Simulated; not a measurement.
`F[SiH](F)C#C[SiH3]` + `[SH][GeH3]` → `[SiH3][S][GeH3]` + `C#C[SiH](F)F`  (ligand exchange at the Si–C bond)

Computed with an electronic-structure code on PBE0-D4/def2-TZVP structures; ΔE is electronic, products minus reactants. CBS: MP2 limit from def2 TZ/QZ plus the TZ coupled-cluster correction, frozen cores. Functionals use def2-TZVPP. HSE06 is defined as in plane-wave codes. For Ge outer-core shells are correlated without core-valence functions, which leaves a few kJ/mol of doubt a bond. Scalar relativity is left out up to krypton.

| level | ΔE (kJ/mol) | difference from CCSD(T)/CBS |
| --- | --- | --- |
| LDA (SPW92) | -26.2 | 2.6 |
| PBE-D4 | -27.2 | 1.6 |
| BLYP-D4 | -22.3 | 6.5 |
| PBE0-D4 | -28.8 | 0.0 |
| r2SCANh-D4 | -27.0 | 1.8 |
| HSE06 | -26.0 | 2.8 |
| RPA@PBE/def2-TZVPP | -21.0 | 7.8 |
| CCSD(T)/def2-SVP | -19.9 | 8.9 |
| SCS-MP2/def2-TZVPP | -23.8 | 5.0 |
| HF/def2-QZVPP | -19.3 | 9.5 |
| CCSD(T)/CBS | -28.8 | 0 |

Largest T1 diagnostic among the species: 0.013.

Leaving LDA and LC-ωPBE aside and taking each functional with its dispersion term where it has one, the values, not all of them listed here, spread over 7.1 kJ/mol, from PBE0-D4 to B2PLYP. From BLYP to BHLYP (50 % exact exchange), in def2-TZVPP and without D4, ΔE moves by −4.7 kJ/mol.

CCSD(T)/CBS has its own doubt, a few kJ/mol and more with outer-core shells, so smaller differences from it don't rank the levels.

Wall-clock times of runs on species here (6 to 10 atoms): BLYP-D4/def2-TZVPP single point (4 runs), 1.3 to 2.5 s each; PBE0-D4/def2-TZVPP single point (4 runs), 1.6 to 4 s each; MP2/def2-QZVPP single point (4 runs), 7.5 to 23 s each; PBE0-D4/def2-TZVP vibrational analysis (4 runs), 33 s to 2.2 min each. They ran on 2 to 4 threads of Arm Neoverse V2 (where recorded). Some hosts were shared, so the times are rough. The program was a development build.
